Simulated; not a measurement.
Reactions of C₃H₇FSi (`C=C([SiH3])CF`).

Program: an electronic-structure code. Geometries: PBE0-D4/def2-TZVP. ΔE: electronic, gas phase. CCSD(T)/CBS is the MP2 limit (def2-TZVPP, def2-QZVPP) plus CCSD(T) − MP2 in def2-TZVPP, frozen cores. This one scheme is used for every species. Functionals use def2-TZVPP. Elements past krypton have def2 core potentials. For Sn outer-core shells are correlated without core-valence functions, which leaves a few kJ/mol of doubt a bond. Each species was taken in one conformer, which may not be the lowest.

```tsv
reaction	CCSD(T)/CBS(def2) (eV)
`C=C([SiH3])CF` + `OB[SiH3]` → `FCOB[SiH3]` + `C=C[SiH3]`	0.35
`C=C([SiH3])CF` + `[NH2][Sn][OH]` → `[NH2][Sn][O][SiH3]` + `C=CCF`	-1.16
`C=C([SiH3])CF` + `[OH][Sn]([F])([F])[F]` → `[F][Sn]([F])([F])[O][SiH3]` + `C=CCF`	?
`C=C([SiH3])CF` + `N=C(F)F` → `FC(F)=N[SiH3]` + `C=CCF`	-0.52
`C=C([SiH3])CF` + `C[CH2][AlH][OH]` → `C[CH2][AlH][O][SiH3]` + `C=CCF`	-1.15
`C=C([SiH3])CF` + `BS` → `BSC(=C)[SiH3]` + `CF`	0.06
`C=C([SiH3])CF` + `N=CF` → `F/C=N\CF` + `C=C[SiH3]`	0.25
`C=C([SiH3])CF` + `C=CF` → `F[SiH3]` + `C=CC(=C)CF`	-2.06
`C=C([SiH3])CF` + HCl → `C=C(Cl)CF` + SiH₄	?
`C=C([SiH3])CF` + CH₃SH → `C=C([SiH3])SC` + `CF`	?
```

**Question.** Fill in the missing values. (Estimate.)

**Answer.** The calculation gave: `C=C([SiH3])CF` + `[OH][Sn]([F])([F])[F]` → `[F][Sn]([F])([F])[O][SiH3]` + `C=CCF`: -1.03 eV; `C=C([SiH3])CF` + HCl → `C=C(Cl)CF` + SiH₄: +0.52 eV; `C=C([SiH3])CF` + CH₃SH → `C=C([SiH3])SC` + `CF`: +0.05 eV.

Largest T1 diagnostic: 0.017, for `[NH2][Sn][OH]`.

Wall-clock times of runs on species here (2 to 14 atoms): PBE0-D4/def2-TZVPP single point (26 runs), 0.2 to 4.3 s each; MP2/def2-QZVPP single point (18 runs), 4.1 to 40 s each; PBE0-D4/def2-TZVP relaxation (26 runs), 0.65 to 61 s each; PBE0-D4/def2-TZVP vibrational analysis (22 runs), 1.5 s to 3.3 min each. They ran on 2 to 8 threads of various AMD EPYC, Arm Neoverse and Intel Xeon processors (where recorded). Some hosts were shared with other jobs. The program was a development build.
